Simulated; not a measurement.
Values are calculated unless marked as measured or tabulated.
All-electron atom: Ds in [Rn] 5f13 6d9 7s1 7p1 (a chosen configuration; the ground configuration is not known).

Code: a radial shooting solver on a logarithmic mesh with Libxc functionals. Model: Dirac Kohn-Sham, PBEsol, spin-unpolarised, spherical densities, finite nucleus; open shells are shared between the two j in proportion to 2j + 1; Fermi nuclear charge, rms radius 6.05 fm (estimated from 0.836 A^(1/3) + 0.57 fm).

Energy parts (eV):
part                       energy
total                 -1225861.69
kinetic                1714335.76
electron-nucleus      -3361408.33
Hartree                 439349.92
exchange-correlation    -18139.04

Orbitals (lengths in bohr, moments of r in powers of bohr):
orbital      occ.  eigenvalue (eV)      <r^2>
1s1/2           2        -182147.4  0.0001504
2s1/2           2        -36680.42   0.002142
2p1/2           2        -35725.88   0.001389
2p3/2           4        -25946.89   0.002537
3s1/2           2        -9777.920    0.01412
3p1/2           2        -9308.765    0.01234
3p3/2           4        -6955.160    0.01831
3d3/2           4        -6213.686    0.01343
3d5/2           6        -5801.949    0.01495
4s1/2           2        -2764.391    0.06359
4p1/2           2        -2535.545    0.06176
4p3/2           4        -1870.065    0.08603
4d3/2           4        -1511.796    0.08193
4d5/2           6        -1402.155    0.08890
4f5/2           6        -931.3479    0.07668
4f7/2           8        -899.3368    0.07975
5s1/2           2        -706.1461     0.2476
5p1/2           2        -604.8195     0.2576
5p3/2           4        -416.6400     0.3559
5d3/2           4        -268.3832     0.4050
5d5/2           6        -241.3321     0.4405
6s1/2           2        -125.0849      1.048
6p1/2           2         -89.3571      1.209
5f5/2     5.57143         -67.9011     0.6299
5f7/2     7.42857         -62.3944     0.6608
6p3/2           4         -51.2940      1.823
6d3/2         3.6         -11.4861      3.443
7s1/2           1         -10.4787      7.148
6d5/2         5.4          -8.6494      4.083
7p1/2    0.333333          -3.9820      12.42
7p3/2    0.666667          -1.6184      26.71

The highest occupied level is 7p3/2 at -1.618 eV. The density falls to 0.001 e/bohr^3 at r = 4.67 bohr. The electron density at the nucleus is 2.913e+07 e/bohr^3. Summed over all electrons, <r^2> = 93.30 bohr^2, which gives a Langevin (diamagnetic) susceptibility term of -73.9 x 10^-6 cm^3/mol.

Time and hardware: the run behind this took 0.29 s (wall time) on one thread (processor not recorded).
